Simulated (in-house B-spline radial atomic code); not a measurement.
Orbital energies and mean radii along the 98-electron series, configuration 1s2 2s2 2p6 3s2 3p6 3d10 4s2 4p6 4d10 4f14 5s2 5p6 5d10 5f5/2(6) 5f7/2(6) 6s2 6p6. The effective charge is n√(-2ε), a non-relativistic measure. Computed with a B-spline radial code for spherical atoms: Dirac-Hartree-Fock, jj configuration that fills j = l - 1/2 first, finite nuclei.

For ions that NIST doesn't list, the configuration is carried over from the isoelectronic series.

```csv
ion,Z,energy of 5f5/2 (Eh),mean radius of 5f5/2 (bohr),energy of 6p1/2 (Eh),mean radius of 6p1/2 (bohr),effective charge of 5f5/2
Fm2+,100,-1.0388,1.07,-2.1596,1.4045,7.2068
Md3+,101,-1.6729,1.0047,-2.7572,1.3495,9.1459
No4+,102,-2.3797,0.95193,-3.4151,1.2973,10.908
Lr5+,103,-3.1507,0.90746,-4.1267,1.2484,12.551
Rf6+,104,-3.9811,0.86896,-4.8887,1.203,14.109
Db7+,105,-4.8674,0.83502,-5.6991,1.1609,15.6
Sg8+,106,-5.8071,0.80465,-6.5566,1.1216,17.04
Bh9+,107,-6.7985,0.7772,-7.4605,1.085,18.437
Hs10+,108,-7.8399,0.75216,-8.4104,1.0507,19.799
Mt11+,109,-8.9302,0.72917,-9.406,1.0185,21.131
Ds12+,110,-10.068,0.70792,-10.447,0.98824,22.437
Rg13+,111,-11.253,0.6882,-11.535,0.95967,23.721
Cn14+,112,-12.485,0.6698,-12.668,0.93264,24.985
Fl16+,114,-15.084,0.63641,-15.076,0.88264,27.463
Mc17+,115,-16.451,0.62118,-16.351,0.85943,28.68
Lv18+,116,-17.862,0.60679,-17.675,0.83729,29.885
Ts19+,117,-19.317,0.59317,-19.048,0.8161,31.078
Og20+,118,-20.815,0.58025,-20.472,0.7958,32.261
```

Q: How does the screening of 5f5/2 change?

A: Z less the effective charge goes from 92.79 at Z = 100 to 85.74 at Z = 118.

Time and hardware: 18 timed runs behind this took 1 to 1.9 s of wall time each (median 1.4 s), on one thread (processor not recorded).
